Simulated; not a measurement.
Species: Mc13+. Configuration: [Rn] 5f13 6d3 (not the ground configuration).

All-electron calculation, scalar-relativistic Kohn-Sham, BLYP, spin-polarised, spherical densities, finite nucleus; open shells are filled with parallel spins first (spin-orbit coupling, left out, can overturn this in heavy ions); Fermi nuclear charge, rms radius 6.1 fm (estimated from 0.836 A^(1/3) + 0.57 fm). Program: a radial shooting solver on a logarithmic mesh with Libxc functionals.

Energy parts (eV):
part                       energy
total                 -1370864.02
kinetic                1860863.45
electron-nucleus      -3671891.98
Hartree                 459526.34
exchange-correlation    -19361.82

Orbitals (lengths in bohr, moments of r in powers of bohr):
| orbital | occ. | eigenvalue (eV) | <r^4> |
|---|---|---|---|
| 1s up | 1 | -207093.4 | 5.217e-08 |
| 1s down | 1 | -207093.4 | 5.217e-08 |
| 2s up | 1 | -42924.47 | 6.220e-06 |
| 2s down | 1 | -42924.22 | 6.220e-06 |
| 2p up | 3 | -31649.01 | 8.047e-06 |
| 2p down | 3 | -31648.76 | 8.047e-06 |
| 3s up | 1 | -11750.38 | 0.0002233 |
| 3s down | 1 | -11749.97 | 0.0002233 |
| 3p up | 3 | -8754.430 | 0.0003483 |
| 3p down | 3 | -8753.968 | 0.0003483 |
| 3d up | 5 | -7038.356 | 0.0002844 |
| 3d down | 5 | -7037.881 | 0.0002844 |
| 4s up | 1 | -3565.543 | 0.004145 |
| 4s down | 1 | -3565.115 | 0.004145 |
| 4p up | 3 | -2597.146 | 0.007006 |
| 4p down | 3 | -2596.796 | 0.007004 |
| 4d up | 5 | -1945.080 | 0.008543 |
| 4d down | 5 | -1944.670 | 0.008538 |
| 4f up | 7 | -1353.959 | 0.007610 |
| 4f down | 7 | -1353.445 | 0.007605 |
| 5s up | 1 | -1115.480 | 0.05820 |
| 5s down | 1 | -1114.220 | 0.05817 |
| 5p up | 3 | -789.5457 | 0.1086 |
| 5p down | 3 | -788.1577 | 0.1085 |
| 5d up | 5 | -548.0817 | 0.1790 |
| 5d down | 5 | -546.6486 | 0.1785 |
| 5f up | 7 | -327.8821 | 0.3457 |
| 5f down | 6 | -326.2571 | 0.3416 |
| 6s up | 1 | -386.5405 | 0.8351 |
| 6s down | 1 | -384.3358 | 0.8258 |
| 6p up | 3 | -288.3289 | 1.741 |
| 6p down | 3 | -285.2766 | 1.732 |
| 6d up | 3 | -211.3617 | 3.576 |
| 6d down | 0 | -208.0182 | 3.642 |

The highest occupied level is 6d up at -211.36 eV. The spin density at the nucleus is -298.5 e/bohr^3 (1s -2.9, 2s -33.9, 3s -20.1, 4s 48.9, 5s -73.8, 6s -216.8). The electron density at the nucleus is 5.386e+07 e/bohr^3 (large components only). Spin moment in Bohr magnetons: 4. The density falls to 0.001 e/bohr^3 at r = 2.39 bohr.

The run behind this took 0.45 s on one thread (processor not recorded).
